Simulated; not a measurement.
Input (CCSD(T)/def2-SVPD):

Input:
```yaml
crystal:
  periodic: [false, false, false]
  atoms:
    - {symbol: Cd, position_ang: [-0.56021656, 0.41365500, 0.58758061]}
    - {symbol: I, position_ang: [0.03277774, 1.82564133, -1.89380735]}
    - {symbol: I, position_ang: [0.47458821, -2.20027227, 1.36165888]}
basis:
  gaussian:
    orbitals: def2-SVPD
total_charge: -1
magnetization: {spin_polarized: true, initial_magnetization: 1}
correlation: {method: ccsd_t, electrons: outside_noble_gas}
output: {forces: true}
```

End of the output:

```
integrals: 0.28 GiB planned
1218 factors; integrals over basis functions are off by at most 2.5e-4 eV
mean field: 0.82 GiB planned
mean field evaluation 1: about -20688.3029 eV, gradient 7.9e0 eV
mean field evaluation 2: about -20688.4747 eV, gradient 8.0e0 eV
mean field evaluation 4: about -20689.2895 eV, gradient 1.6e0 eV
mean field evaluation 8: about -20689.3871 eV, gradient 3.5e-1 eV
mean field evaluation 16: about -20689.3924 eV, gradient 4.2e-5 eV
mean field evaluation 32: about -20686.6843 eV, gradient 4.2e-1 eV
mean field evaluation 64: about -20684.0900 eV, gradient 3.2e0 eV
mean field -20689.39237225 eV, -760.3211459065 hartree, gradient 3.7e-6 eV, S^2 0.757588; 1 other end points of the search recorded, 0 dependent functions left out
determinant -20689.39237225 eV, -760.3211459065 hartree, with singles and doubles -20702.81469831 eV, -760.8144072911 hartree
determinant -20686.69459212 eV, -760.2220043153 hartree, with singles and doubles -20700.11128489 eV, -760.7150586803 hartree
22 core orbitals not correlated
reference -20689.39237225 eV, -760.3211459065 hartree; 14, 13 occupied and 68, 69 virtual orbitals, 1218 factors
densities: 1.13 GiB planned
second order -13.13589912 eV of doubles, -0.00000000 eV of singles
coupled cluster: 0.78 GiB planned
cycle   1  -13.42319032 eV  change   -8.6e-4 eV  update   1.1e-3
cycle   2  -13.42359712 eV  change   -4.1e-4 eV  update   7.2e-4
cycle   3  -13.42374792 eV  change   -1.5e-4 eV  update   3.6e-4
cycle   4  -13.42368217 eV  change    6.6e-5 eV  update   1.4e-4
cycle   5  -13.42382843 eV  change   -1.5e-4 eV  update   4.0e-5
cycle   6  -13.42388560 eV  change   -5.7e-5 eV  update   1.6e-5
cycle   7  -13.42388802 eV  change   -2.4e-6 eV  update   6.9e-6
cycle   8  -13.42388345 eV  change    4.6e-6 eV  update   3.3e-6
cycle   9  -13.42388300 eV  change    4.5e-7 eV  update   1.2e-6
perturbative correction -0.31769827 eV, -0.0116751962 hartree
the calculation of the forces begins
Total energy: -20703.13395353 eV, -760.8261397041 hartree
Atom 0 at    -0.560217     0.413655     0.587581 Å, force     0.021136    -0.015606    -0.022168 eV/Å
Atom 1 at     0.032778     1.825641    -1.893807 Å, force    -0.000997    -0.079412     0.081609 eV/Å
Atom 2 at     0.474588    -2.200272     1.361659 Å, force    -0.020139     0.095018    -0.059441 eV/Å
Dipole moment:    -0.194131     0.143343     0.203614 e Å
```

The spin state was set by rule; other spins were not relaxed.
